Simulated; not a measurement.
Species: the astatine ion At46+. Configuration: [Kr] 4d3 (the NIST ground configuration).

Method: scalar-relativistic Kohn-Sham, PBE, spin-polarised, spherical densities, finite nucleus; open shells are filled with parallel spins first (spin-orbit coupling, left out, can overturn this in heavy ions); Fermi nuclear charge, rms radius 5.5391 fm; computed with a radial shooting solver on a logarithmic mesh with Libxc functionals.

Energy parts (eV):
| part | energy |
|---|---|
| total | -582700.07 |
| kinetic | 670716.05 |
| electron-nucleus | -1366225.59 |
| Hartree | 121503.85 |
| exchange-correlation | -8694.38 |

Orbitals (lengths in bohr, moments of r in powers of bohr; <r^-3> diverges for s and p1/2):
orbital  occ.  eigenvalue (eV)       <r^4>  <r^-3>  <1/r>      <r^2>
1s up       1        -98119.75   2.955e-07       -  107.2  0.0003253
1s down     1        -98119.68   2.955e-07       -  107.2  0.0003253
2s up       1        -19644.00  0.00004185       -  25.22   0.004905
2s down     1        -19639.83  0.00004184       -  25.22   0.004905
2p up       3        -17053.01  0.00003555   34200  21.87   0.004230
2p down     3        -17049.52  0.00003554   34210  21.87   0.004229
3s up       1        -6435.277    0.001421       -  9.450    0.03083
3s down     1        -6433.183    0.001418       -  9.452    0.03081
3p up       3        -5695.999    0.001584    8275  8.492    0.03198
3p down     3        -5693.649    0.001579    8277  8.494    0.03195
3d up       5        -4994.335    0.001183   983.2  7.942    0.02626
3d down     5        -4990.809    0.001180   982.8  7.942    0.02624
4s up       1        -2942.845     0.02138       -  4.512     0.1241
4s down     1        -2932.007     0.02143       -  4.511     0.1242
4p up       3        -2671.422     0.02555    2695  4.139     0.1348
4p down     3        -2660.775     0.02565    2690  4.136     0.1350
4d up       3        -2393.921     0.02635   313.3  3.868     0.1346
4d down     0        -2383.280     0.02647   313.1  3.866     0.1348
5s up       0        -1673.864      0.1770       -  2.590     0.3640
5s down     0        -1669.090      0.1779       -  2.585     0.3650
5p up       0        -1550.968      0.2122    1169  2.416     0.3974
5p down     0        -1546.458      0.2134    1165  2.412     0.3986

The highest occupied level is 4d up at -2393.9 eV. Spin moment in Bohr magnetons: 3. The spin density at the nucleus is -60.82 e/bohr^3 (1s -5.77, 2s -57.02, 3s -8.05, 4s 10.02). The density falls to 0.001 e/bohr^3 at r = 0.92 bohr. The electron density at the nucleus is 3.809e+06 e/bohr^3 (large components only). Summed over all electrons, <r^2> = 2.013 bohr^2, which gives a Langevin (diamagnetic) susceptibility term of -1.59 x 10^-6 cm^3/mol. For comparison, the ionisation energy in NIST's Atomic Spectra Database is 2439 eV (theoretical). In exact Kohn-Sham theory the highest level is minus the ionisation energy, but local and semilocal functionals leave it too shallow, through self-interaction and a potential that decays too fast; potentials with the right tail come closer.

Cost: the calculation behind this took 0.27 s (wall time) on one thread (processor not recorded).
